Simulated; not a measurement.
Species: the ruthenium ion Ru2+. Configuration: [Kr] 4d6. Calculated with a radial shooting solver on a logarithmic mesh with Libxc functionals: Dirac Kohn-Sham, PBE, spin-unpolarised, spherical densities, finite nucleus; open shells fill j = l - 1/2 first; Fermi nuclear charge, rms radius 4.4809 fm.

Unscreened Slater integrals over Kohn-Sham orbitals (hartree). Large and small components are both included.

F0(4d5/2,4d5/2): 0.59218
F2(4d5/2,4d5/2): 0.29433
F4(4d5/2,4d5/2): 0.19158
F0(4d5/2,4d3/2): 0.59522
F2(4d5/2,4d3/2): 0.29585
G2(4d5/2,4d3/2): 0.29574
G4(4d5/2,4d3/2): 0.19253
F0(4d5/2,4p3/2): 0.67309
F2(4d5/2,4p3/2): 0.32762
G1(4d5/2,4p3/2): 0.40880
G3(4d5/2,4p3/2): 0.24893
F0(4d5/2,4p1/2): 0.67927
G3(4d5/2,4p1/2): 0.24605
F0(4d3/2,4d3/2): 0.59832
F2(4d3/2,4d3/2): 0.29743
F0(4d3/2,4p3/2): 0.67757
F2(4d3/2,4p3/2): 0.33101
G1(4d3/2,4p3/2): 0.41417
G3(4d3/2,4p3/2): 0.25228
F0(4d3/2,4p1/2): 0.68389
G1(4d3/2,4p1/2): 0.41023
F0(4p3/2,4p3/2): 0.79636
F2(4p3/2,4p3/2): 0.41798
F0(4p3/2,4p1/2): 0.80684
G2(4p3/2,4p1/2): 0.42253
F0(4p1/2,4p1/2): 0.81786

Run time: the calculation behind this needed 0.12 s of wall time on one thread of Intel Xeon Platinum 8375C. The host was shared with other jobs.
